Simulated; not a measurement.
**Nudged elastic band run: CH7F2Ga**

Input:

```yaml
crystal:
  periodic: [false, false, false]
  atoms:
    - { symbol: Ga, position_ang: [-0.766482, -0.455879, -0.478321] }
    - { symbol: C, position_ang: [1.034237, -0.158691, -1.082979] }
    - { symbol: H, position_ang: [-2.209592, -0.610048, -1.043055] }
    - { symbol: H, position_ang: [-1.305049, 1.331427, 0.309939] }
    - { symbol: H, position_ang: [0.032283, -0.290632, 1.82545] }
    - { symbol: F, position_ang: [-0.697452, -1.271779, 1.16546] }
    - { symbol: H, position_ang: [-0.724042, 1.184146, 0.869954] }
    - { symbol: F, position_ang: [0.471981, 0.592968, 1.972934] }
    - { symbol: H, position_ang: [1.089199, 0.601404, -1.888273] }
    - { symbol: H, position_ang: [1.469398, -1.109436, -1.455071] }
    - { symbol: H, position_ang: [1.605519, 0.18642, -0.196038] }
basis:
  gaussian: { orbitals: def2-SVP }
hamiltonian:
  xc: lda
neb:
  order_check: false
  images: 5
  f_tol: 0.05
  max_iterations: 60
  final_atoms:
    - { symbol: Ga, position_ang: [-1.16564321, -0.04882106, 0.23733064] }
    - { symbol: C, position_ang: [1.40164809, 0.21385672, -1.11633844] }
    - { symbol: H, position_ang: [-1.19880606, -1.38555597, -0.55265086] }
    - { symbol: H, position_ang: [-1.52711244, 1.44440749, 0.00623765] }
    - { symbol: H, position_ang: [-1.08066695, -0.42730888, 2.23224815] }
    - { symbol: F, position_ang: [-2.11630919, -0.5084169, 1.9810866] }
    - { symbol: H, position_ang: [1.38584563, -0.07132951, -0.04274152] }
    - { symbol: F, position_ang: [0.05677645, -0.18636824, 1.6895617] }
    - { symbol: H, position_ang: [0.54637235, 0.88002515, -1.36668263] }
    - { symbol: H, position_ang: [1.36545837, -0.69191463, -1.7522788] }
    - { symbol: H, position_ang: [2.33243697, 0.78132585, -1.3157725] }
  initial_path:
    images:
      - { positions_ang: [[-0.766482, -0.455879, -0.478321], [1.034237, -0.158691, -1.082979], [-2.209592, -0.610048, -1.043055], [-1.305049, 1.331427, 0.309939], [0.032283, -0.290632, 1.82545], [-0.697452, -1.271779, 1.16546], [-0.724042, 1.184146, 0.869954], [0.471981, 0.592968, 1.972934], [1.089199, 0.601404, -1.888273], [1.469398, -1.109436, -1.455071], [1.605519, 0.18642, -0.196038]] }
      - { positions_ang: [[-0.89600146, -0.29724229, -0.39252199], [1.04521672, -0.07725386, -0.99736885], [-2.07199753, -0.66918686, -1.15368264], [-1.49185769, 1.29536361, 0.35327041], [-0.07332648, -0.31247275, 1.83353693], [-0.79150068, -1.26626899, 1.26755029], [-0.27033408, 0.93191621, 0.73123049], [0.44126605, 0.60080469, 1.85707348], [0.99186828, 0.60625922, -1.84136008], [1.3484589, -1.06765666, -1.32479885], [1.76820797, 0.25563769, -0.33292918]] }
      - { positions_ang: [[-1.02552091, -0.13860557, -0.30672299], [1.05619644, 0.00418328, -0.9117587], [-1.93440306, -0.72832571, -1.26431028], [-1.67866638, 1.25930022, 0.39660182], [-0.17893595, -0.33431349, 1.84162386], [-0.88554936, -1.26075899, 1.36964058], [0.18337384, 0.67968642, 0.59250698], [0.41055109, 0.60864137, 1.74121296], [0.89453757, 0.61111443, -1.79444716], [1.22751979, -1.02587733, -1.1945267], [1.93089693, 0.32485537, -0.46982036]] }
      - { positions_ang: [[-1.15504037, 0.02003114, -0.22092398], [1.06717616, 0.08562041, -0.82614856], [-1.79680859, -0.78746457, -1.37493793], [-1.86547506, 1.22323683, 0.43993323], [-0.28454543, -0.35615424, 1.8497108], [-0.97959804, -1.25524898, 1.47173087], [0.63708176, 0.42745664, 0.45378346], [0.37983614, 0.61647806, 1.62535244], [0.79720685, 0.61596965, -1.74753425], [1.10658069, -0.98409799, -1.06425456], [2.0935859, 0.39407306, -0.60671154]] }
      - { positions_ang: [[-1.15857465, -0.00291959, -0.06817244], [1.1786668, 0.12836585, -0.92287852], [-1.59747441, -0.98682837, -1.10084224], [-1.75268752, 1.29696038, 0.29536804], [-0.54991927, -0.37987245, 1.97722325], [-1.35850176, -1.00630495, 1.64151612], [0.88666972, 0.26119459, 0.28827514], [0.27214957, 0.34886263, 1.64675553], [0.71359535, 0.70398815, -1.62058371], [1.19287325, -0.88670354, -1.29359597], [2.17320292, 0.52315732, -0.84306519]] }
      - { positions_ang: [[-1.16210893, -0.02587033, 0.0845791], [1.29015744, 0.17111128, -1.01960848], [-1.39814024, -1.18619217, -0.82674655], [-1.63989998, 1.37068393, 0.15080284], [-0.81529311, -0.40359067, 2.1047357], [-1.73740548, -0.75736093, 1.81130136], [1.13625767, 0.09493254, 0.12276681], [0.16446301, 0.08124719, 1.66815861], [0.62998385, 0.79200665, -1.49363317], [1.27916581, -0.78930909, -1.52293739], [2.25281994, 0.65224159, -1.07941884]] }
      - { positions_ang: [[-1.16564321, -0.04882106, 0.23733064], [1.40164809, 0.21385672, -1.11633844], [-1.19880606, -1.38555597, -0.55265086], [-1.52711244, 1.44440749, 0.00623765], [-1.08066695, -0.42730888, 2.23224815], [-2.11630919, -0.5084169, 1.9810866], [1.38584563, -0.07132951, -0.04274152], [0.05677645, -0.18636824, 1.6895617], [0.54637235, 0.88002515, -1.36668263], [1.36545837, -0.69191463, -1.7522788], [2.33243697, 0.78132585, -1.3157725]] }
```

Run as:

```bash
$ dft run input.yaml --threads 2 --pin off --max-ram 3072MiB --backend cpu --events-out ev --progress --plain --runs-dir out
```

Output, in part (warnings, iteration lines, the closing report on the highest movable image, with atoms numbered from 0):

```
NEB end point (image 0): max|allowed force component| = 1.198e-2 eV/Å (the criterion of neb.relax_end_points is 1.000e-2)
NEB end point (image 6): max|allowed force component| = 2.182e-2 eV/Å (the criterion of neb.relax_end_points is 1.000e-2)
NEB iter   1: max|band force component| = 4.136e0 eV/Å  barrier→ = 1.9472 eV  barrier← = 2.4631 eV  Δτ_max = 0.2000 Å  (184 SCF iters)
NEB iter   2: max|band force component| = 1.503e0 eV/Å  barrier→ = 1.0018 eV  barrier← = 1.5176 eV  Δτ_max = 0.2000 Å  (148 SCF iters)
NEB iter   3: max|band force component| = 8.824e-1 eV/Å  barrier→ = 0.7870 eV  barrier← = 1.3029 eV  Δτ_max = 0.1517 Å  (148 SCF iters)
NEB iter   4: max|band force component| = 9.145e-1 eV/Å  barrier→ = 0.7529 eV  barrier← = 1.2688 eV  Δτ_max = 0.0770 Å  (143 SCF iters)
NEB iter   5: max|band force component| = 6.158e-1 eV/Å  barrier→ = 0.6657 eV  barrier← = 1.1816 eV  CI = image 2  Δτ_max = 0.0767 Å  (142 SCF iters)
NEB iter   6: max|band force component| = 8.576e-1 eV/Å  barrier→ = 0.7216 eV  barrier← = 1.2375 eV  CI = image 2  Δτ_max = 0.0771 Å  (141 SCF iters)
NEB iter   7: max|band force component| = 5.597e-1 eV/Å  barrier→ = 0.6404 eV  barrier← = 1.1563 eV  CI = image 2  Δτ_max = 0.1508 Å  (137 SCF iters)
NEB iter   8: max|band force component| = 4.720e-1 eV/Å  barrier→ = 0.5379 eV  barrier← = 1.0538 eV  CI = image 2  Δτ_max = 0.1536 Å  (136 SCF iters)
NEB iter   9: max|band force component| = 1.691e0 eV/Å  barrier→ = 0.6138 eV  barrier← = 1.1297 eV  CI = image 2  Δτ_max = 0.0757 Å  (143 SCF iters)
NEB iter  10: max|band force component| = 5.974e-1 eV/Å  barrier→ = 0.6146 eV  barrier← = 1.1305 eV  CI = image 2  Δτ_max = 0.1514 Å  (136 SCF iters)
NEB iter  11: max|band force component| = 6.850e-1 eV/Å  barrier→ = 0.6922 eV  barrier← = 1.2081 eV  CI = image 2  Δτ_max = 0.1559 Å  (137 SCF iters)
NEB iter  12: max|band force component| = 5.620e-1 eV/Å  barrier→ = 0.7175 eV  barrier← = 1.2334 eV  CI = image 2  Δτ_max = 0.1380 Å  (142 SCF iters)
NEB iter  13: max|band force component| = 3.319e-1 eV/Å  barrier→ = 0.6738 eV  barrier← = 1.1897 eV  CI = image 2  Δτ_max = 0.1497 Å  (141 SCF iters)
NEB iter  14: max|band force component| = 4.898e-1 eV/Å  barrier→ = 0.6605 eV  barrier← = 1.1763 eV  CI = image 2  Δτ_max = 0.0752 Å  (140 SCF iters)
NEB iter  15: max|band force component| = 2.053e-1 eV/Å  barrier→ = 0.6472 eV  barrier← = 1.1631 eV  CI = image 2  Δτ_max = 0.1520 Å  (140 SCF iters)
NEB iter  16: max|band force component| = 1.181e0 eV/Å  barrier→ = 0.6447 eV  barrier← = 1.1606 eV  CI = image 2  Δτ_max = 0.0763 Å  (144 SCF iters)
NEB iter  17: max|band force component| = 6.787e-1 eV/Å  barrier→ = 0.6451 eV  barrier← = 1.1610 eV  CI = image 2  Δτ_max = 0.0755 Å  (142 SCF iters)
NEB iter  18: max|band force component| = 4.394e-1 eV/Å  barrier→ = 0.6438 eV  barrier← = 1.1597 eV  CI = image 2  Δτ_max = 0.0755 Å  (139 SCF iters)
NEB iter  19: max|band force component| = 1.713e-1 eV/Å  barrier→ = 0.6437 eV  barrier← = 1.1596 eV  CI = image 2  Δτ_max = 0.1265 Å  (139 SCF iters)
NEB iter  20: max|band force component| = 2.700e-1 eV/Å  barrier→ = 0.6437 eV  barrier← = 1.1595 eV  CI = image 2  Δτ_max = 0.0345 Å  (124 SCF iters)
NEB iter  21: max|band force component| = 4.431e-2 eV/Å  barrier→ = 0.6436 eV  barrier← = 1.1595 eV  CI = image 2  Δτ_max = 0.0000 Å  (250 SCF iters)
Total energy: -58822.49134799 eV, -2161.6866857219 hartree
Atom 0 at    -1.067451     0.024790    -0.483014 Å, force     0.000177     0.000982     0.001034 eV/Å
Atom 1 at     0.848350     0.002232    -0.968258 Å, force    -0.001723     0.000080     0.001038 eV/Å
Atom 2 at    -2.132717    -0.743077    -1.319402 Å, force     0.000559    -0.000932     0.000535 eV/Å
Atom 3 at    -1.448748     1.286238     0.414637 Å, force     0.000204    -0.001099    -0.000616 eV/Å
Atom 4 at    -0.167300    -0.645498     1.632990 Å, force    -0.000556    -0.002367    -0.000099 eV/Å
Atom 5 at    -0.821018    -1.231243     1.159067 Å, force     0.000965     0.003104    -0.000933 eV/Å
Atom 6 at     0.415799     0.899041     1.018224 Å, force    -0.001348     0.001207    -0.001641 eV/Å
Atom 7 at     0.653625     0.484217     1.865174 Å, force     0.000306     0.000149     0.000315 eV/Å
Atom 8 at     0.929024     0.197062    -2.059836 Å, force    -0.000492     0.001325     0.000404 eV/Å
Atom 9 at     1.267101    -1.010562    -0.784730 Å, force     0.000359    -0.000354    -0.000702 eV/Å
Atom 10 at     1.523334     0.736699    -0.474850 Å, force     0.001548    -0.002096     0.000666 eV/Å
Dipole moment:     0.321300     0.101581     0.050539 e Å
```

The run converged. A vibrational analysis at the climbing image gives one clearly imaginary mode, 569i cm⁻¹: a first-order saddle point. The orbitals stay closed-shell, which can raise the energy where a bond breaks towards radicals; this wasn't checked here.

Final band (atoms are numbered from 1 in the order of the input):

```json
{"image": "0", "path coordinate (Å)": "0.00", "energy (eV)": "0.00", "Ga1–C2 (Å)": "1.92", "H4–H7 (Å)": "0.82", "H5–F8 (Å)": "1.00"}
{"image": "1", "path coordinate (Å)": "1.14", "energy (eV)": "0.13", "Ga1–C2 (Å)": "1.92", "H4–H7 (Å)": "0.87", "H5–F8 (Å)": "1.03"}
{"image": "2", "path coordinate (Å)": "2.27", "energy (eV)": "0.64", "Ga1–C2 (Å)": "1.98", "H4–H7 (Å)": "2.00", "H5–F8 (Å)": "1.42"}
{"image": "3", "path coordinate (Å)": "3.60", "energy (eV)": "-0.08", "Ga1–C2 (Å)": "2.39", "H4–H7 (Å)": "2.39", "H5–F8 (Å)": "1.00"}
{"image": "4", "path coordinate (Å)": "4.93", "energy (eV)": "-0.23", "Ga1–C2 (Å)": "2.48", "H4–H7 (Å)": "2.86", "H5–F8 (Å)": "0.98"}
{"image": "5", "path coordinate (Å)": "6.26", "energy (eV)": "-0.28", "Ga1–C2 (Å)": "2.85", "H4–H7 (Å)": "3.28", "H5–F8 (Å)": "1.05"}
{"image": "6", "path coordinate (Å)": "7.59", "energy (eV)": "-0.52", "Ga1–C2 (Å)": "2.91", "H4–H7 (Å)": "3.28", "H5–F8 (Å)": "1.28"}
```

The run took 2.2 min on 2 threads of Arm Neoverse V1 (shared host), peak memory 0.15 GiB.
